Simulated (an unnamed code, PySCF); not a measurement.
This singlet lies 3.20 eV below the relaxed triplet at the level composite: frozen-core CCSD(T) with HF/cc-pVQZ and the correlation energy extrapolated as X^-3 from cc-pVTZ and cc-pVQZ, plus CCSDT(Q) minus CCSD(T) in cc-pVDZ // PBE0-D3(BJ)/def2-TZVP (unnamed code).

The numbers are results of PySCF 2.14.0 with PBE-D3(BJ)/def2-TZVP // PBE0-D3(BJ)/def2-TZVP, not measurements.

```python
import json, numpy as np
from pyscf import gto, dft
from fastk import lowrank_exchange
atoms = """
F     -1.231472    -0.342252     0.000005
Si    -0.000597     0.682348    -0.000001
F      1.232071    -0.340096    -0.000003
"""
def scf(charge, spin, dm0=None):
    mol = gto.M(atom=atoms, basis='def2-tzvp', ecp={}, charge=charge, spin=spin, verbose=4, max_memory=1890)
    mf = dft.KS(mol, xc='pbe').density_fit(auxbasis="def2-universal-jkfit")
    mf.disp = 'd3bj'
    mf.grids.level = 3
    mf.conv_tol = 1e-8
    mf.max_cycle = 60
    mf.kernel(dm0)
    if not mf.converged:
        mf = mf.newton().run(mf.mo_coeff, mf.mo_occ).undo_soscf()
    return mf
mf = scf(0, 0)
lowrank_exchange(mf)  # same exchange matrices as the stock routine, built faster for response steps
e, occ = np.ravel(mf.mo_energy), np.ravel(mf.mo_occ)
ev = 27.211386245988
occupied, empty = np.sort(e[occ > 0]) * ev, np.sort(e[occ == 0]) * ev
print("highest occupied levels (eV):", np.round(occupied[-6:], 3))
print("lowest empty levels (eV):", np.round(empty[:6], 3))
res = dict(converged=bool(mf.converged), energy=mf.e_tot, dispersion=float(mf.get_dispersion()) if mf.do_disp() else 0.0, nlc=bool(mf.do_nlc()), nao=mf.mol.nao, cycles=mf.cycles,
           occupied=occupied[-8:].tolist(), empty=empty[:8].tolist(), dipole=mf.dip_moment().tolist(), s2=float(mf.spin_square()[0]),
           mulliken=mf.mulliken_pop(verbose=3)[1].tolist(), meta_lowdin=mf.mulliken_meta(verbose=3)[1].tolist())
mf.grids = dft.gen_grid.Grids(mf.mol).set(level=1).build()  # coarser grid for the response steps
res["stable_to_uks"] = bool(mf.stability(internal=False, external=True, return_status=True)[3])
json.dump(res, open("result.json", "w"))
```

Output (fastk is a local helper that only speeds up exchange builds; the second block of atomic charges is the meta-Löwdin one):

```
nuclear repulsion = 100.665467748703
number of shells = 35
number of NR pGTOs = 155
number of NR cGTOs = 99
basis = def2-tzvp
ecp = {}

******** <class 'pyscf.df.df_jk.DFRKS'> ********
method = DFRKS
initial guess = minao
damping factor = 0
level_shift factor = 0
DIIS = <class 'pyscf.scf.diis.CDIIS'>
diis_start_cycle = 1
diis_space = 8
diis_damp = 0
SCF conv_tol = 1e-08
SCF conv_tol_grad = None
SCF max_cycles = 60
direct_scf = False
XC library pyscf.dft.libxc version 7.1.2
    S. Lehtola, C. Steigemann, M. J. T. Oliveira, and M. A. L. Marques,  SoftwareX 7, 1–5 (2018)
XC functionals = pbe
    J. P. Perdew, K. Burke, and M. Ernzerhof,  Phys. Rev. Lett. 77, 3865 (1996)
    J. P. Perdew, K. Burke, and M. Ernzerhof,  Phys. Rev. Lett. 78, 1396 (1997)
    J. P. Perdew, K. Burke, and M. Ernzerhof,  Phys. Rev. Lett. 77, 3865 (1996)
    J. P. Perdew, K. Burke, and M. Ernzerhof,  Phys. Rev. Lett. 78, 1396 (1997)
radial grids:
    Treutler-Ahlrichs [JCP 102, 346 (1995); DOI:10.1063/1.469408] (M4) radial grids

becke partition: Becke, JCP 88, 2547 (1988); DOI:10.1063/1.454033
grids dens level: 3
symmetrized grids: False
small_rho_cutoff = 0
Initial guess from minao.
tot grids = 47704
Calc dispersion correction with DFTD3.
Parameters: xc=pbe, version=d3bj, atm=False
init E= -489.176492974382
  HOMO = -0.264939894945449  LUMO = -0.102448686049762  gap/eV = 4.42161
cycle= 1 E= -488.936473294461  delta_E= 0.24  |g|= 0.813  |ddm|=  1.5
  HOMO = -0.215539882667197  LUMO = -0.0966566713675263  gap/eV = 3.23498
cycle= 2 E= -488.321184902084  delta_E= 0.615  |g|= 2.11  |ddm|= 1.21
  HOMO = -0.254893716100241  LUMO = -0.1055376035658  gap/eV = 4.06419
cycle= 3 E= -489.040234936147  delta_E= -0.719  |g|= 0.0471  |ddm|= 0.896
  HOMO = -0.26235398336258  LUMO = -0.109664323309879  gap/eV = 4.15490
cycle= 4 E= -489.040742091553  delta_E= -0.000507  |g|= 0.0261  |ddm|= 0.0972
  HOMO = -0.260056871873758  LUMO = -0.108574383090485  gap/eV = 4.12205
cycle= 5 E= -489.040892913356  delta_E= -0.000151  |g|= 0.00417  |ddm|= 0.0263
  HOMO = -0.260070474204817  LUMO = -0.108465405319407  gap/eV = 4.12538
cycle= 6 E= -489.040895824073  delta_E= -2.91e-06  |g|= 0.000741  |ddm|= 0.00224
  HOMO = -0.26011975503026  LUMO = -0.108504245387103  gap/eV = 4.12567
cycle= 7 E= -489.040895912635  delta_E= -8.86e-08  |g|= 6.14e-05  |ddm|= 0.000449
  HOMO = -0.260109055880989  LUMO = -0.108495507437276  gap/eV = 4.12561
cycle= 8 E= -489.040895913143  delta_E= -5.08e-10  |g|= 2e-05  |ddm|= 8.24e-05
  HOMO = -0.260111392743227  LUMO = -0.108497271077127  gap/eV = 4.12563
Extra cycle  E= -489.040895912925  delta_E= 2.18e-10  |g|= 4.26e-05  |ddm|= 3.09e-05
converged SCF energy = -489.040895912925
highest occupied levels (eV): [-12.06  -11.271 -11.25  -10.491  -9.978  -7.078]
lowest empty levels (eV): [-2.952 -0.482  0.246  4.116  4.257  4.985]
Calc dispersion correction with DFTD3.
Parameters: xc=pbe, version=d3bj, atm=False
Dipole moment(X, Y, Z, Debye): -0.00097,  0.98484, -0.00000
 ** Mulliken atomic charges  **
charge of    0F =     -0.23173
charge of    1Si =      0.46348
charge of    2F =     -0.23175
 ** Mulliken atomic charges  **
charge of    0F =     -0.44523
charge of    1Si =      0.89049
charge of    2F =     -0.44525
tot grids = 17016

WARN: QR decomposition removed 1 vectors.

rhf_real2complex: lowest eigs of H = [0.15184699 0.24256057 0.25839254]
<class 'pyscf.df.df_jk.DFRKS'> wavefunction is stable in the real -> complex stability analysis
rhf_external: lowest eigs of H = [0.06942906 0.16780625 0.20685894]
<class 'pyscf.df.df_jk.DFRKS'> wavefunction is stable in the RHF/RKS -> UHF/UKS stability analysis
```

Cost: around 11 core-seconds (rough).
